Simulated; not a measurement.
The first iterations of a band of FH + H4OSn (8 atoms, charge 0, multiplicity 1).

Method: RKS PBE-D4/def2-SVP.

| Property | Result |
| --- | --- |
| movable images | 7 |
| climbing image | yes |
| spring | 5.0 eV/Å² |
| optimiser | quadratic models (default) |
| start path | through a guess of the saddle point |
| force threshold | 0.05 eV/Å |
| iteration limit | 60 |
| end points | relaxed |

First end point:

```xyz
8
Properties=species:S:1:pos:R:3
Sn 0.228 0.078 -0.077
H 0.099 0.298 1.666
H 1.868 -0.206 -0.511
H -0.490 1.440 -0.861
O -0.716 -1.637 -0.520
H -1.582 -1.577 -0.064
F -2.427 -0.403 1.456
H -1.604 -0.227 1.887
```

Last end point:

```xyz
8
Properties=species:S:1:pos:R:3
Sn -0.355 0.025 -0.539
H -0.187 -0.053 3.588
H 1.255 0.068 0.052
H -0.859 1.084 -1.807
O -0.692 -1.897 -0.963
H -1.613 -2.030 -1.261
F -1.567 0.472 0.949
H -0.606 0.097 2.958
```

| iteration | highest image above the first end (eV) | largest band force component (eV/Å) |
| --- | --- | --- |
| 1 | 2.442 | 15.720 |
| 2 | 1.402 | 2.889 |
| 3 | 0.866 | 2.395 |
| 4 | 0.880 | 1.201 |
| 5 | 0.816 | 2.269 |
| 6 | 0.798 | 0.552 |
| 7 | 0.777 | 0.389 |
| 8 | 0.807 | 1.948 |
| 9 | 0.803 | 2.419 |
| 10 | 0.797 | 0.728 |

Question: Does the band converge within its limit, and where does its top end?

Answer: It converged. It ended after 32 iterations with the highest image 0.790 eV above the first end. A vibrational analysis at the climbing image gives one clearly imaginary mode, 864i cm⁻¹: a first-order saddle point. The orbitals stay closed-shell, which can raise the energy where a bond breaks towards radicals; this wasn't checked here.

The run took 4 min on 1 thread of Intel(R) Xeon(R) 6975P-C (Granite Rapids) (shared host), peak memory 0.16 GiB.
